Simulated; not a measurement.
Reactions of `COC(C)(C)C`.

Computed with an electronic-structure code on PBE0-D4/def2-TZVP structures; ΔE is electronic, products minus reactants. CBS: MP2 limit from def2 TZ/QZ plus the TZ coupled-cluster correction, frozen cores. This one scheme is used for every species. DFT in def2-TZVPP. B3LYP here is the variant with VWN-RPA as its local correlation; programs differ in this. Elements past krypton have def2 core potentials. For Br, Ga, In outer-core shells are correlated without core-valence functions, which leaves a few kJ/mol of doubt a bond. Scalar relativity is left out up to krypton. One conformer a species, not always the lowest.

```tsv
reaction	PBE0-D4 (eV)	ωB97X-V (eV)	PBE-D4 (eV)	B3LYP-D4 (eV)
`COC(C)(C)C` + `[NH2][In]([F])[F]` → `CC(C)(C)[NH][In]([F])[F]` + CH₃OH	-0.02	0.03	-0.03	-0.01
`COC(C)(C)C` + `C[NH][GaH2]` → `C[N](C)[GaH2]` + `COC(C)C`	0.31	0.34	0.28	0.28
`COC(C)(C)C` + `COB(O)Br` → `COB(Br)OC` + `CC(C)(C)O`	0.04	0.02	0.04	0.02
`COC(C)(C)C` + `COCS` → `COC(C)S` + `CC(C)(C)O`	-0.66	-0.63	-0.64	-0.61
`COC(C)(C)C` + `CC[Si]O` → `CC[Si]OC` + `COC(C)C`	0.65	0.64	0.62	0.57
```

(1) Give the CCSD(T)/CBS values in the same order. (Best estimate.)

Largest T1 diagnostic: 0.016, for `[NH2][In]([F])[F]`.

## Answers

(1) The program gave: -0.07, 0.36, 0.02, -0.70, 0.71 eV.

Wall times of runs on species here: PBE0-D4/def2-TZVP vibrational analysis (10 runs), 29 s to 3.2 min each. They ran on 2 to 4 threads of Arm Neoverse V1 or Arm Neoverse V2 (where recorded), plus one NVIDIA H100 GPU for one of the runs. Some shared hosts and GPUs; development build.
